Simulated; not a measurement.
Reaction (cleavage of the B–Zn bond): `Cl[BH][ZnH]` + H₂Se → `ClB[SeH]` + `[ZnH2]`

Gas-phase electronic energies from the program, PBE0-D4/def2-TZVP geometries. CBS: MP2 limit from def2 TZ/QZ plus the TZ coupled-cluster correction, frozen cores. DFT in def2-TZVPP. For Se outer-core shells are correlated without core-valence functions, which leaves a few kJ/mol of doubt a bond. Scalar relativity is left out up to krypton. One conformer a species, not always the lowest.

`Cl[BH][ZnH]`:

Cartesian coordinates in Å:
```
Cl -0.759 1.495 1.426
B -0.730 0.078 0.394
Zn 0.979 -0.358 -0.711
H -1.752 -0.545 0.420
H 2.262 -0.670 -1.530
```

H₂Se:

```xyz
3

Se   -0.524    0.061    0.436
H    -0.242    0.575   -0.909
H     0.766   -0.636    0.473
```

`ClB[SeH]`:

Cartesian coordinates in Å:
```
Cl 0.044 -1.975 -0.914
B 0.145 -0.512 0.026
Se -0.626 1.096 -0.675
H 0.688 -0.530 1.083
H -0.251 1.921 0.480
```

`[ZnH2]`:

```xyz
3

Zn    0.000    0.000    0.000
H    -0.061   -0.161    1.535
H     0.061    0.161   -1.535
```

```csv
level,ΔE (kcal/mol)
PBE0,-23.5
HF/def2-TZVPP,-22.6
```

Problem. What does CCSD(T)/CBS give? (An estimate is asked.)

Solution. The calculation gave: -23.2 kcal/mol. The listed levels differ from it by -0.3, 0.6 kcal/mol.

Problem. What do rigid-rotor, harmonic-oscillator terms from PBE0-D4/def2-TZVP frequencies (298.15 K, 1 bar) make of the CCSD(T)/CBS value? (Estimate.)

Solution. The program gave: ΔZPE = +0.6 kcal/mol, ΔH = -23.0 kcal/mol, ΔS = -24 J/(mol·K), ΔG = -21.3 kcal/mol.

Largest T1 diagnostic among the species: 0.016.

Leaving LDA and LC-ωPBE aside and taking each functional with its dispersion term where it has one, the values, not all of them listed here, spread over 3.1 kcal/mol, from B97M-V to ωB97X-V. LDA lies −1.7 kcal/mol from PBE without D4. In def2-TZVPP, CCSD(T) changes the Hartree–Fock value by −1.1 kcal/mol (the triples alone add −0.5 kcal/mol) and MP2 by −2.9 kcal/mol.

Wall times of runs on species here (3 to 5 atoms): LC-wPBE/def2-TZVPP single point (3 runs), 0.72 to 2 s each; PBE0-D4/def2-TZVPP single point (4 runs), 0.56 to 3.5 s each; wB97X-V/def2-TZVPP single point (4 runs), 1.3 to 11 s each; PBE0-D4/def2-TZVP relaxation (4 runs), 3.4 to 28 s each; CCSD(T)/def2-TZVPP single point (2 runs), 1.4 to 41 s each; PBE0-D4/def2-TZVP vibrational analysis (4 runs), 4.5 to 90 s each. They ran on 2 threads of AMD EPYC 7R13 or Arm Neoverse V1 (where recorded). Some hosts were shared with other jobs. The program was a development build.
